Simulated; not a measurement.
Relaxation of [closo-3-(CCH)B8H7]2- (C2H8B8²⁻) with RKS PBE-D4/def2-SVPD.

```sh
$ dft run in.yaml --threads 4 --pin off --events-out ev --progress --plain --max-ram 8704MiB
```

```yaml
crystal:
  periodic: [false, false, false]
  atoms:
    - {symbol: B, position_ang: [0.819230, -0.526590, 1.153520]}
    - {symbol: B, position_ang: [-0.802610, -0.530890, 1.157990]}
    - {symbol: B, position_ang: [0.002060, 0.348660, -1.417160]}
    - {symbol: B, position_ang: [0.004730, -1.268910, -1.461890]}
    - {symbol: B, position_ang: [-0.004530, 0.777240, 0.194600]}
    - {symbol: B, position_ang: [0.006940, -1.779290, 0.133890]}
    - {symbol: B, position_ang: [1.285090, -0.528900, -0.452230]}
    - {symbol: B, position_ang: [-1.274600, -0.528920, -0.448310]}
    - {symbol: H, position_ang: [1.601670, -0.546230, 2.109250]}
    - {symbol: H, position_ang: [-1.582000, -0.554950, 2.115580]}
    - {symbol: H, position_ang: [0.000310, 1.145360, -2.359280]}
    - {symbol: H, position_ang: [0.004330, -2.017730, -2.448440]}
    - {symbol: C, position_ang: [-0.014660, 2.229980, 0.644380]}
    - {symbol: C, position_ang: [-0.027620, 3.401060, 0.971110]}
    - {symbol: H, position_ang: [-0.036430, 4.425920, 1.258720]}
    - {symbol: H, position_ang: [0.009020, -2.977020, 0.457460]}
    - {symbol: H, position_ang: [2.472030, -0.533270, -0.809840]}
    - {symbol: H, position_ang: [-2.462970, -0.535520, -0.799340]}
basis:
  gaussian: {orbitals: def2-SVPD}
total_charge: -2
hamiltonian: {xc: pbe, dispersion: d4}
scf: {lower_state_search: "off"}
output: {orbitals: {seedname: orbitals}}
relax: {f_tol: 0.02, max_steps: 100}
```

Run time 47 s (4 threads of Arm Neoverse N1 on a shared host).

Positions (Å) and forces (eV/Å) at steps 1, 2, 3, 4, 7 of 7:

```xyz
18
step=1 energy=-7598.2648 eV
B     0.819   -0.527    1.154    0.426   -0.113    0.977
B    -0.803   -0.531    1.158   -0.435   -0.117    0.967
B     0.002    0.349   -1.417   -0.008    0.327   -1.014
B     0.005   -1.269   -1.462   -0.002   -0.530   -1.010
B    -0.005    0.777    0.195    0.032   -0.563    0.442
B     0.007   -1.779    0.134    0.002   -0.283    0.648
B     1.285   -0.529   -0.452    0.267    0.117   -0.667
B    -1.275   -0.529   -0.448   -0.269    0.094   -0.658
H     1.602   -0.546    2.109   -0.131    0.035   -0.114
H    -1.582   -0.555    2.116    0.128    0.037   -0.111
H     0.000    1.145   -2.359   -0.001   -0.104    0.131
H     0.004   -2.018   -2.448    0.002    0.170    0.143
C    -0.015    2.230    0.644    0.011   -1.634   -0.570
C    -0.028    3.401    0.971   -0.012    1.824    0.548
H    -0.036    4.426    1.259   -0.006    0.540    0.156
H     0.009   -2.977    0.457    0.000    0.167   -0.100
H     2.472   -0.533   -0.810   -0.131    0.017    0.118
H    -2.463   -0.536   -0.799    0.128    0.017    0.115
18
step=2 energy=-7598.3867 eV
B     0.823   -0.539    1.173    0.112   -0.027    0.454
B    -0.808   -0.544    1.177   -0.123   -0.032    0.450
B     0.001    0.343   -1.441   -0.002    0.098   -0.460
B     0.005   -1.284   -1.485   -0.001   -0.180   -0.447
B    -0.004    0.763    0.201    0.026   -0.259    0.250
B     0.007   -1.783    0.139    0.003   -0.160    0.332
B     1.279   -0.532   -0.462    0.140    0.106   -0.338
B    -1.269   -0.534   -0.458   -0.149    0.085   -0.335
H     1.599   -0.548    2.127   -0.032    0.007   -0.083
H    -1.581   -0.556    2.132    0.030    0.008   -0.081
H    -0.002    1.140   -2.375    0.000   -0.027    0.087
H     0.006   -2.020   -2.472    0.000    0.050    0.085
C    -0.014    2.235    0.644   -0.007    0.189   -0.050
C    -0.026    3.430    0.976    0.007   -0.050    0.017
H    -0.035    4.465    1.266   -0.002    0.134    0.039
H     0.010   -2.978    0.446    0.000    0.050   -0.060
H     2.467   -0.527   -0.798   -0.047    0.005    0.071
H    -2.459   -0.532   -0.788    0.045    0.004    0.069
18
step=3 energy=-7598.4150 eV
B     0.825   -0.547    1.191   -0.094    0.010    0.057
B    -0.812   -0.552    1.195    0.085    0.005    0.055
B     0.000    0.343   -1.459    0.002   -0.083   -0.057
B     0.005   -1.290   -1.502   -0.001    0.047   -0.048
B    -0.003    0.751    0.210    0.015   -0.083    0.063
B     0.008   -1.785    0.145    0.004   -0.018    0.042
B     1.277   -0.526   -0.469   -0.034    0.066   -0.049
B    -1.268   -0.531   -0.466    0.024    0.051   -0.048
H     1.609   -0.552    2.132    0.031   -0.003   -0.028
H    -1.593   -0.562    2.137   -0.031   -0.003   -0.027
H    -0.004    1.152   -2.376    0.000    0.027    0.031
H     0.007   -2.028   -2.480   -0.001   -0.032    0.018
C    -0.013    2.239    0.638   -0.004    0.106   -0.031
C    -0.024    3.436    0.968    0.006   -0.055    0.009
H    -0.032    4.477    1.257   -0.001   -0.029   -0.013
H     0.011   -2.982    0.429    0.000   -0.008   -0.020
H     2.468   -0.516   -0.779   -0.003    0.001    0.025
H    -2.461   -0.525   -0.770    0.002    0.000    0.023
18
step=4 energy=-7598.4196 eV
B     0.823   -0.550    1.198   -0.064    0.006    0.006
B    -0.811   -0.556    1.200    0.057    0.002    0.004
B    -0.001    0.341   -1.463    0.002   -0.070    0.001
B     0.005   -1.290   -1.506   -0.001    0.056    0.015
B    -0.003    0.746    0.215    0.009   -0.028    0.005
B     0.008   -1.785    0.146    0.003    0.024   -0.035
B     1.273   -0.521   -0.470   -0.039    0.035    0.012
B    -1.265   -0.528   -0.467    0.032    0.024    0.015
H     1.622   -0.556    2.125    0.027   -0.003   -0.011
H    -1.608   -0.568    2.129   -0.027   -0.003   -0.010
H    -0.005    1.165   -2.366    0.000    0.021    0.011
H     0.007   -2.040   -2.474    0.000   -0.026    0.004
C    -0.012    2.238    0.632   -0.003    0.059   -0.011
C    -0.022    3.437    0.960    0.005   -0.065    0.000
H    -0.029    4.478    1.247   -0.001   -0.027   -0.016
H     0.013   -2.986    0.415    0.000   -0.006    0.002
H     2.467   -0.505   -0.765    0.006    0.000    0.003
H    -2.460   -0.520   -0.757   -0.006   -0.001    0.002
18
step=7 energy=-7598.4218 eV
B     0.819   -0.553    1.205    0.001    0.000    0.000
B    -0.811   -0.561    1.206   -0.001   -0.001    0.000
B    -0.003    0.341   -1.463    0.000    0.002   -0.001
B     0.005   -1.287   -1.509    0.000    0.000   -0.001
B    -0.003    0.740    0.219    0.002   -0.001    0.001
B     0.009   -1.783    0.142    0.000    0.000    0.002
B     1.267   -0.511   -0.466   -0.002    0.001   -0.001
B    -1.263   -0.523   -0.463    0.001    0.000    0.000
H     1.638   -0.563    2.115    0.000    0.000    0.001
H    -1.628   -0.579    2.118    0.000    0.000    0.001
H    -0.008    1.184   -2.349    0.000    0.000   -0.001
H     0.008   -2.052   -2.465    0.000    0.000   -0.001
C    -0.011    2.234    0.626   -0.002    0.003   -0.004
C    -0.018    3.432    0.949    0.002   -0.005    0.012
H    -0.023    4.474    1.228    0.000    0.002   -0.007
H     0.015   -2.986    0.405    0.000    0.001    0.001
H     2.464   -0.491   -0.752   -0.001    0.000   -0.001
H    -2.460   -0.515   -0.747    0.001    0.000   -0.001
```

A multiply charged anion in the gas phase is held together partly by the finite basis. The highest occupied level of the charge -2 singlet lies above zero (up to 3.75 eV). The electron is either unbound and held by the finite basis, or the level is raised by self-interaction error.
